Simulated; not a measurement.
Reactions of `C=C1O[Si]1(C)S`.

Computed with an electronic-structure code on PBE0-D4/def2-TZVP structures; ΔE is electronic, products minus reactants. CBS: MP2 limit from def2 TZ/QZ plus the TZ coupled-cluster correction, frozen cores. This one scheme is used for every species, atoms too. Functionals use def2-TZVPP. B3LYP here is the variant with VWN-RPA as its local correlation; programs differ in this. No spin–orbit coupling; open shells (•) take unrestricted orbitals. Spin–orbit coupling would lower the free atoms: a little for C, O, S, Si. Each species was taken in one conformer, which may not be the lowest.

```json
{"reaction": "`C=C1O[Si]1(C)S` → `C=C([SiH3])C(=O)S`", "ωB97M-V (eV)": "1.28", "B3LYP-D4 (eV)": "1.09"}
{"reaction": "`C=C1O[Si]1(C)S` + NH₃ → `C=C1O[Si]1(C)N` + H₂S", "ωB97M-V (eV)": "-0.07", "B3LYP-D4 (eV)": "-0.05"}
{"reaction": "`C=C1O[Si]1(C)S` → 3 C• + 6 H• + O• + S• + Si•", "ωB97M-V (eV)": "49.29", "B3LYP-D4 (eV)": "48.95"}
{"reaction": "`C=C1O[Si]1(C)S` → `C=C[SiH2]C(=O)S`", "ωB97M-V (eV)": "1.28", "B3LYP-D4 (eV)": "1.08"}
```

Problem. Give the CCSD(T)/CBS values in the same order. (An estimate is asked.)

Solution. The program gave: 1.23, -0.04, 49.02, 1.24 eV.

Largest T1 diagnostic: 0.016, for `C=C[SiH2]C(=O)S`.

Wall-clock times of runs on species here (3 to 13 atoms): B97M-V/def2-TZVPP single point (2 runs), 0.55 to 1.2 s each on 2 threads; CCSD(T)/def2-TZVPP single point (6 runs), 0.3 s to 20 min each on 2 to 4 threads. They ran on various AMD EPYC, Arm Neoverse and Intel Xeon processors (where recorded). Some hosts were shared with other jobs. The program was a development build.
